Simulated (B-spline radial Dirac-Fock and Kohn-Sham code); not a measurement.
**Magnetic form factor of the 3d shell of Ds⁸⁴⁺**

System: Ds⁸⁴⁺, configuration 1s2 2s2 2p6 3s2 3p6 3d8 (predicted ground configuration).

Model: relativistic Hartree-Fock (Dirac-Fock) wave functions, averaged over the configuration. Program: a radial atomic solver. ⟨j_K⟩ is the integral of the 3d radial density with the spherical Bessel function j_K(4πsr), s = sin θ/λ.

| s (Å⁻¹) | ⟨j0⟩ | ⟨j2⟩ | ⟨j4⟩ |
| --- | --- | --- | --- |
| 0 | 1.0000 | 0.0000 | 0.0000 |
| 0.09 | 0.9992 | 0.0003 | 0.0000 |
| 0.11 | 0.9988 | 0.0005 | 0.0000 |
| 0.13 | 0.9984 | 0.0006 | 0.0000 |
| 0.15 | 0.9978 | 0.0009 | 0.0000 |
| 0.18 | 0.9969 | 0.0012 | 0.0000 |
| 0.22 | 0.9954 | 0.0018 | 0.0000 |
| 0.26 | 0.9936 | 0.0026 | 0.0000 |
| 0.31 | 0.9908 | 0.0037 | 0.0000 |
| 0.37 | 0.9870 | 0.0052 | 0.0000 |
| 0.45 | 0.9808 | 0.0076 | 0.0000 |
| 0.53 | 0.9735 | 0.0105 | 0.0000 |
| 0.64 | 0.9616 | 0.0152 | 0.0001 |
| 0.76 | 0.9463 | 0.0212 | 0.0002 |
| 0.91 | 0.9239 | 0.0299 | 0.0004 |
| 1.09 | 0.8926 | 0.0419 | 0.0008 |
| 1.3 | 0.8508 | 0.0576 | 0.0015 |
| 1.55 | 0.7948 | 0.0781 | 0.0029 |

Radial moments of the shell: ⟨r²⟩ = 0.01298, ⟨r⁴⟩ = 0.0002840, ⟨r⁶⟩ = 9.394e-06 in powers of bohr.

Values without a named source are computed, but for edge energies of neutral atoms, which are taken from tables.
